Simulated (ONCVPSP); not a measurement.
# Plane-wave convergence, ONCV potential for plutonium (Pu)

* Element: plutonium
* Generator: ONCVPSP 4.0.1
* Type: optimised norm-conserving Vanderbilt (ONCV)
* Functional: PBEsol
* Relativity: scalar-relativistic
* Frozen core: [Xe] 4f14 5d10
* Valence charge: 16
* Reference configuration: 5f6 6s2 6p6 7s1.75 7p0.25
* Partial waves: 6s+7s: rc 2.00 bohr, ncon 4, nbas 8, qcut 5.6 1/bohr, 2 projectors; 6p+7p: rc 3.35 bohr, ncon 4, nbas 8, qcut 4.7 1/bohr, 2 projectors; d scattering state at 0.16 Ha: rc 2.55 bohr, ncon 4, nbas 7, qcut 4.5 1/bohr, 2 projectors, debl 0.5 Ha; 5f: rc 1.20 bohr, ncon 4, nbas 8, qcut 10.6 1/bohr, 3 projectors, debl 0.5 Ha
* Local potential: polynomial inside 1.15 bohr (lpopt 5, dvloc0 1.5 Ha)
* Core correction: none

In the d channel the program set the typed energies aside and used 0.050, 0.550 Ha.

Q: For each optimised wave give the share of its norm inside rc, the residual kinetic energy above qcut (Ha) and the cutoffs (Ha) for errors of 10, 1, 0.1 and 0.01 mHa per electron.

A:

```
         wave  norm inside rc  residual KE  10 mHa  1 mHa  0.1 mHa  0.01 mHa
           6s           0.896      3.6e-05     9.9   12.6     14.6      31.8
           7s           0.045      1.6e-05     7.8   11.2     13.8      17.6
           6p           0.983      2.4e-09     4.2    5.6      6.9       8.1
           7p           0.068      7.3e-09     2.5    4.0      5.3       6.3
d projector 1           0.056      1.4e-06     2.3    3.9      5.2       6.5
d projector 2           0.237      2.0e-05     4.0    5.3      7.2      11.6
           5f           0.462      7.6e-04    45.3   54.8    159.8     194.8
f projector 2           0.039      7.7e-05    34.2   45.9     55.0      90.0
f projector 3           0.044      1.3e-04    36.4   47.9     57.0      90.8
```

The occupied waves need 55 Ha and 160 Ha for 1 and 0.1 mHa. Note: ghosts flagged at negative energy: s at -213.1 eV, p at -32.8 eV, f at -94.2 eV; GHOST(+) flagged for d at 70.4 eV. A true bound ghost makes a file unfit for plane-wave use.

Time and hardware: the ONCVPSP run behind this took 7.2 s on one thread (processor not recorded).
